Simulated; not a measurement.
The structure below was handed to an optimiser as a first guess. Si(Me)4 (intended: SMILES C[Si](C)(C)C), all coordinates scaled by 1.25.

```xyz
17

C     -0.4920    -1.5184    -1.7739
Si     0.0003    -0.0031     0.0026
C     -0.0019     2.2317    -0.8347
C     -1.6559    -0.2029     1.7061
C      2.1505    -0.5120     0.9030
H     -1.7098    -1.2655    -2.3180
H     -0.4978    -2.8049    -1.3405
H      0.4266    -1.4286    -2.7694
H      0.2865     3.1269     0.1446
H     -1.2134     2.5652    -1.3485
H      0.9178     2.3939    -1.8199
H     -2.8914     0.0974     1.2309
H     -1.7080    -1.4638     2.2074
H     -1.4033     0.6365     2.7429
H      2.1978    -1.7776     1.3915
H      3.1191    -0.4039    -0.0421
H      2.4748     0.3291     1.9179
```
Charge 0, spin multiplicity 1.

Calculation: B3LYP (VWN5)/def2-TZVP, restricted.

After 11 energy evaluations the energy has fallen by 314.3 kcal/mol and the intended bonds are there. Against the start, every Si–C and C–H bond has shortened, for example C1–Si2 (2.39 → 1.89 Å), C1–H6 (1.36 → 1.09 Å), C1–H7 (1.36 → 1.09 Å), C1–H8 (1.36 → 1.09 Å), Si2–C3 (2.39 → 1.89 Å), Si2–C4 (2.38 → 1.89 Å), Si2–C5 (2.39 → 1.89 Å), C3–H9 (1.36 → 1.09 Å). The end point (Td): minimum.

Final geometry:
Bonds (Å): C1–Si2 1.885, C1–H6 1.093, C1–H7 1.093, C1–H8 1.093, Si2–C3 1.885, Si2–C4 1.885, Si2–C5 1.885, C3–H9 1.093, C3–H10 1.093, C3–H11 1.093, C4–H12 1.093, C4–H13 1.093, C4–H14 1.093, C5–H15 1.093, C5–H16 1.093, C5–H17 1.093; angles (°): Si2–C1–H6 111.3, Si2–C1–H7 111.3, Si2–C1–H8 111.3, H6–C1–H7 107.6, H6–C1–H8 107.6, H7–C1–H8 107.6, C1–Si2–C3 109.5, C1–Si2–C4 109.5, C1–Si2–C5 109.5, C3–Si2–C4 109.5, C3–Si2–C5 109.5, C4–Si2–C5 109.5, Si2–C3–H9 111.3, Si2–C3–H10 111.3, Si2–C3–H11 111.3, H9–C3–H10 107.6, H9–C3–H11 107.6, H10–C3–H11 107.6, Si2–C4–H12 111.3, Si2–C4–H13 111.3, Si2–C4–H14 111.3, H12–C4–H13 107.6, H12–C4–H14 107.6, H13–C4–H14 107.6, Si2–C5–H15 111.3, Si2–C5–H16 111.3, Si2–C5–H17 111.3, H15–C5–H16 107.6, H15–C5–H17 107.6, H16–C5–H17 107.6.

Bonds are judged by distance (1.2 times the sum of covalent radii, 1.32 for bridging hydrogen, 1.5 where pieces are held stiffly; atoms across a flat four-ring of two O, N, S or halogen bridges, and doubly bridged s-block atoms, are not joined).
